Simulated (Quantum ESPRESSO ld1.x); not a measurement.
Question: All-electron atom: Lr27+ in [Xe] 4f14 5d8. Method: Dirac Kohn-Sham, PW91, spin-unpolarised, spherical densities, point nucleus; open shells fill j = l - 1/2 first; computed with ld1.x of Quantum ESPRESSO 7.5.

Spin-orbit splittings of the eigenvalues, e(l+1/2) - e(l-1/2), with zeta = 2 splitting/(2l+1) and mean radii in bohr:

| shell | occ. | splitting (eV) | zeta (eV) | <r> j=l-1/2 | <r> j=l+1/2 |
|---|---|---|---|---|---|
| 2p | 6 | 6847 | 4565 | 0.03730 | 0.04918 |
| 3p | 6 | 1626 | 1084 | 0.1148 | 0.1360 |
| 3d | 10 | 303.8 | 121.5 | 0.1164 | 0.1224 |
| 4p | 6 | 451.6 | 301.1 | 0.2609 | 0.3002 |
| 4d | 10 | 78.91 | 31.56 | 0.2926 | 0.3035 |
| 4f | 14 | ? | ? | 0.2834 | 0.2885 |
| 5p | 6 | 133.7 | 89.15 | 0.5288 | 0.5947 |
| 5d | 8 | 22.33 | 8.932 | 0.6203 | 0.6378 |

Estimate the 4f splitting.

Answer: 22.59 eV (zeta = 6.455 eV).

The run behind this took 1.2 s (wall time) on one thread (processor not recorded).
